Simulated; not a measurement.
`N=[C](N)[GeH3]`, charge 0, multiplicity 1.

Task: Give a relaxed structure at PBE0-D4/def2-TZVP. (An estimate is asked.)

Result: the program gave:
Z-matrix (Å, degrees):
```
Ge
C 1 1.974
H 1 1.544 2 109.3
H 1 1.530 2 109.1 3 -120.1
H 1 1.533 2 109.2 3 118.9
N 2 1.369 1 116.9 3 -16.4
N 2 1.272 1 115.7 3 167.0
H 6 1.004 2 119.5 1 19.3
H 6 1.009 2 118.8 1 171.8
H 7 1.024 2 112.4 1 178.4
```
This is one stationary point; other conformers may exist.

Wall time of a run on this molecule (10 atoms): PBE0-D4/def2-TZVP relaxation, 34 s. It ran on 4 threads of Arm Neoverse V1. The host was shared, so the time is rough. The program was a development build.
